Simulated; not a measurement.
Isoelectronic series with 75 electrons, each ion in its NIST ground configuration. Method: scalar-relativistic Kohn-Sham, r2SCAN, spin-polarised, spherical densities, finite nucleus; open shells are filled with parallel spins first (spin-orbit coupling, left out, can overturn this in heavy ions); meta-GGA in the generalised Kohn-Sham scheme; Fermi nuclear charge, rms radius of each element as measured or else 0.836 A^(1/3) + 0.57 fm; computed with a radial shooting solver on a logarithmic mesh with Libxc functionals. Total energies (hartree) and mean radii <r> (bohr):

| ion | configuration | E (hartree) | 5d up | 4f down | 4f up |
|---|---|---|---|---|---|
| Re | [Xe] 4f14 5d5 6s2 | -16691.4260 | 1.877 | 0.5776 | 0.5827 |
| Bi8+ | [Xe] 4f14 5d7 | -21509.5687 | 1.108 | 0.4388 | 0.4397 |
| Pa16+ | [Xe] 4f14 5d7 | -27115.4868 | 0.8351 | 0.3593 | 0.3597 |
| Es24+ | [Xe] 4f14 5d7 | -33588.6442 | 0.6807 | 0.3061 | 0.3063 |
| Bh32+ | [Xe] 4f14 5d7 | -41044.1997 | 0.5775 | 0.2673 | 0.2674 |

Time and hardware: 5 timed runs behind this took 0.22 to 0.25 s of wall time each (median 0.23 s), on one thread (processor not recorded).
